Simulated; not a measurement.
Consider the ligand exchange at the Al–C bond: `C=[CH][Al]([F])[SiH3]` + H–F → `[F][Al]([F])[SiH3]` + ethylene.

Gas-phase electronic energies from the program, PBE0-D4/def2-TZVP geometries. CCSD(T)/CBS is the MP2 limit (def2-TZVPP, def2-QZVPP) plus CCSD(T) − MP2 in def2-TZVPP, frozen cores. This one scheme is used for every species. DFT in def2-TZVPP. B3LYP here is the variant with VWN-RPA as its local correlation; programs differ in this. Each species was taken in one conformer, which may not be the lowest.

`C=[CH][Al]([F])[SiH3]`:

Z-matrix (Å, degrees):
```
Si
Al 1 2.450
H 1 1.491 2 110.7
H 1 1.488 2 112.4 3 -120.8
H 1 1.491 2 110.7 3 118.4
C 2 1.930 1 122.2 3 -59.2
F 2 1.655 1 118.5 3 120.8
C 6 1.336 2 118.2 1 -0.1
H 6 1.089 2 124.3 1 179.9
H 8 1.090 6 122.0 2 0.0
H 8 1.088 6 123.1 2 -180.0
```

H–F:

Z-matrix (Å, degrees):
```
F
H 1 0.920
```

`[F][Al]([F])[SiH3]`:

Cartesian coordinates in Å:
```
F -0.286 2.035 -1.657
Al 0.583 0.927 -0.811
F 2.217 0.975 -0.979
Si -0.471 -0.721 0.632
H -0.129 -2.090 0.161
H -1.948 -0.562 0.631
H 0.034 -0.564 2.023
```

`C=C`:

Z-matrix (Å, degrees):
```
C
C 1 1.323
H 1 1.085 2 121.7
H 1 1.085 2 121.7 3 -180.0
H 2 1.085 1 121.7 3 -0.0
H 2 1.085 1 121.7 3 -180.0
```

| level | ΔE (kJ/mol) | difference from CCSD(T)/CBS |
| --- | --- | --- |
| PBE-D4 | -169.5 | 8.5 |
| r2SCAN-D4 | -181.2 | -3.2 |
| PBE0-D4 | -170.1 | 7.9 |
| B3LYP-D4 | -181.7 | -3.7 |
| ωB97X-V | -180.6 | -2.6 |
| ωB97M-V | -179.3 | -1.3 |
| B2PLYP | -186.9 | -8.9 |
| PBE | -174.8 | 3.2 |
| PBE0 | -174.9 | 3.1 |
| HF/def2-TZVPP | -196.5 | -18.5 |
| CCSD/def2-TZVPP | -180.7 | -2.7 |
| CCSD(T)/def2-TZVPP | -177.0 | 1.0 |
| HF/def2-QZVPP | -199.4 | -21.4 |
| HF/CBS(def2) | -199.8 | -21.8 |
| MP2/CBS(def2) | -178.3 | -0.3 |
| CCSD/CBS(def2) | -181.7 | -3.7 |
| CCSD(T)/CBS | -178.0 | 0 |

Largest T1 diagnostic among the species: 0.014.

The D4 term adds +8.3 kJ/mol with B3LYP and +4.8 kJ/mol with PBE0; it sums over pairs of atoms, weighted by their polarisabilities, and B3LYP, whose exchange is more repulsive, gets the larger term. In def2-TZVPP, CCSD(T) changes the Hartree–Fock value by +19.5 kJ/mol (the triples alone add +3.7 kJ/mol) and MP2 changes it by +19.2 kJ/mol.

CCSD(T)/CBS has its own doubt, a few kJ/mol and more with outer-core shells, so smaller differences from it don't rank the levels.

Wall-clock times of runs on species here (2 to 11 atoms): PBE-D4/def2-TZVPP single point (4 runs), 0.2 to 2.1 s each on 2 to 4 threads; B97M-V/def2-TZVPP single point (3 runs), 0.45 to 8 s each on 2 threads; r2SCAN-D4/def2-TZVPP single point (4 runs), 0.5 to 4.9 s each on 2 to 4 threads; wB97M-V/def2-TZVPP single point (4 runs), 0.55 to 11 s each on 2 to 4 threads; PBE0-D4/def2-TZVP vibrational analysis (3 runs), 1.2 to 77 s each on 2 threads; CCSD(T)/def2-TZVPP single point (4 runs), 0.25 to 69 s each on 2 to 4 threads. They ran on AMD EPYC 7R13 or Intel Xeon at 2.8 GHz (where recorded). Some hosts were shared with other jobs. The program was a development build.
